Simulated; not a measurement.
Species: Ac14+. Configuration: [Xe] 4f14 5d7. Calculated with a radial shooting solver on a logarithmic mesh with Libxc functionals: scalar-relativistic Kohn-Sham, LB94 model potential, spin-polarised, spherical densities, finite nucleus; open shells are filled with parallel spins first (spin-orbit coupling, left out, can overturn this in heavy ions); Fermi nuclear charge, rms radius 5.6697 fm.

Normalised radial functions P(r) = r R(r), r in bohr:

| r | 5p up | 5d down | 6s up |
|---|---|---|---|
| 0.001511 | 0.0091 | 0.0001 | 0.0977 |
| 0.002309 | 0.0179 | 0.0002 | 0.1230 |
| 0.003528 | 0.0350 | 0.0006 | 0.1465 |
| 0.00539 | 0.0669 | 0.0020 | 0.1583 |
| 0.008171 | 0.1218 | 0.0058 | 0.1417 |
| 0.01249 | 0.2100 | 0.0171 | 0.0743 |
| 0.01908 | 0.3219 | 0.0472 | -0.0540 |
| 0.02916 | 0.3964 | 0.1190 | -0.1989 |
| 0.04455 | 0.2928 | 0.2585 | -0.2213 |
| 0.06808 | -0.1058 | 0.4378 | 0.0196 |
| 0.1032 | -0.5261 | 0.4649 | 0.3208 |
| 0.1577 | -0.2525 | 0.0484 | 0.1106 |
| 0.241 | 0.6496 | -0.6064 | -0.4426 |
| 0.3682 | 0.4493 | -0.4690 | -0.0465 |
| 0.5626 | -0.9748 | 0.6651 | 0.6752 |
| 0.8529 | -1.2675 | 1.2452 | -0.1852 |
| 1.303 | -0.4396 | 0.6642 | -1.1005 |
| 1.991 | -0.0359 | 0.1012 | -0.4663 |
| 3.043 | -0.0004 | 0.0026 | -0.0316 |

5p up: eigenvalue -412.01 eV, 3 radial nodes at r = 0.0622, 0.178, 0.424 bohr, <r> = 0.781 bohr, 90 % of the charge inside 1.11 bohr. 5d down: eigenvalue -310.11 eV, 2 radial nodes at r = 0.163, 0.447 bohr, <r> = 0.891 bohr, 90 % of the charge inside 1.28 bohr. 6s up (empty): eigenvalue -244.86 eV, 5 radial nodes at r = 0.0163, 0.0665, 0.171, 0.376, 0.807 bohr, <r> = 1.32 bohr, 90 % of the charge inside 1.82 bohr.

Run time: the run behind this needed 0.3 s of wall time on one thread (processor not recorded).
